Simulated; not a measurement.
The numbers below are computed, except where a source is named.
Q: The mean radii <r> (bohr) of the occupied orbitals of an atom or ion are listed with their occupations. Level of theory: scalar-relativistic Kohn-Sham, PBE, spin-unpolarised, spherical densities, finite nucleus; Fermi nuclear charge, rms radius of each element as measured or else 0.836 A^(1/3) + 0.57 fm (a radial shooting solver on a logarithmic mesh with Libxc functionals).

| orbital | occ. | <r> |
|---|---|---|
| 1s | 2 | 0.01051 |
| 2s | 2 | 0.04408 |
| 2p | 6 | 0.04359 |
| 3s | 2 | 0.1147 |
| 3p | 6 | 0.1231 |
| 3d | 10 | 0.1133 |
| 4s | 2 | 0.2449 |
| 4p | 6 | 0.2720 |
| 4d | 10 | 0.2808 |
| 4f | 14 | 0.2679 |
| 5s | 2 | 0.4875 |
| 5p | 6 | 0.5601 |
| 5d | 10 | 0.6368 |
| 6s | 2 | 1.025 |
| 6p | 6 | 1.293 |
| 5f | 14 | 0.8013 |
| 7s | 1 | 2.718 |
| 6d | 6 | 2.034 |
| 7p | 1 | 4.543 |

Name the element and its charge.

A: Z = 108, hassium, charge 0: Hs in [Rn] 5f14 6d6 7s1 7p1. The 1s radius gives Z: for a bare nucleus <r> = (2 gamma + 1)/(2Z) with gamma = sqrt(1 - (Z/c)^2), 0.01033 bohr for Z = 108, and screening makes it slightly larger (0.01051 here). The occupations add up to 108, and the charge is Z minus that.

Time and hardware: the calculation behind this took 0.2 s of wall time on one thread (processor not recorded).
